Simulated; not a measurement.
Question: The mean radii <r> (bohr) of the occupied orbitals of an atom or ion are listed with their occupations. Method: scalar-relativistic Kohn-Sham, PBEsol, spin-polarised, spherical densities, point nucleus; computed with a radial shooting solver on a logarithmic mesh with Libxc functionals.

| orbital | occ. | <r> |
|---|---|---|
| 1s up | 1 | 0.01081 |
| 1s down | 1 | 0.01081 |
| 2s up | 1 | 0.04541 |
| 2s down | 1 | 0.04541 |
| 2p up | 3 | 0.04466 |
| 2p down | 3 | 0.04466 |
| 3s up | 1 | 0.1180 |
| 3s down | 1 | 0.1180 |
| 3p up | 3 | 0.1263 |
| 3p down | 3 | 0.1263 |
| 3d up | 5 | 0.1160 |
| 3d down | 5 | 0.1160 |
| 4s up | 1 | 0.2524 |
| 4s down | 1 | 0.2524 |
| 4p up | 3 | 0.2797 |
| 4p down | 3 | 0.2797 |
| 4d up | 5 | 0.2887 |
| 4d down | 5 | 0.2887 |
| 4f up | 7 | 0.2763 |
| 4f down | 7 | 0.2763 |
| 5s up | 1 | 0.5045 |
| 5s down | 1 | 0.5045 |
| 5p up | 3 | 0.5794 |
| 5p down | 3 | 0.5794 |
| 5d up | 5 | 0.6617 |
| 5d down | 5 | 0.6616 |
| 6s up | 1 | 1.072 |
| 6s down | 1 | 1.070 |
| 6p up | 3 | 1.338 |
| 6p down | 3 | 1.332 |
| 5f up | 7 | 0.8565 |
| 5f down | 7 | 0.8536 |
| 6d up | 1 | 1.850 |
| 7p up | 1 | 2.989 |

Name the element and its charge. Open shells, if any, are filled with parallel spins first.

Answer: Z = 106, seaborgium, charge +4: Sg4+ in [Rn] 5f14 6d1 7p1. The 1s radius gives Z: for a bare nucleus <r> = (2 gamma + 1)/(2Z) with gamma = sqrt(1 - (Z/c)^2), 0.0107 bohr for Z = 106, and screening makes it slightly larger (0.01081 here). The occupations add up to 102, and the charge is Z minus that.

The run behind this took 0.47 s (wall time) on one thread of Intel Xeon Platinum 8488C. The host was shared with other jobs, which can slow a run.
